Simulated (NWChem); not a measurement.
```tsv
	SMILES	formula	geometry optimised at
A	Cl[Te][GeH3]	GeH3TeCl	PBE0/def2-SVP
B	[Te](F)[GeH3]	GeH3TeF	PBE0/def2-SVP
C	[GeH3][Te]Br	GeH3TeBr	PBE0/def2-SVP
D	[Te]([GeH3])I	GeH3TeI	PBE0/def2-SVP
```

**Question.** Rank by static isotropic polarisability, lowest first, as NWChem gives it at PBE0/def2-SVPD; def2 core potentials past Kr.

**Answer.** B (75.7 bohr³), A (90.5 bohr³), C (99.0 bohr³), D (113.6 bohr³)
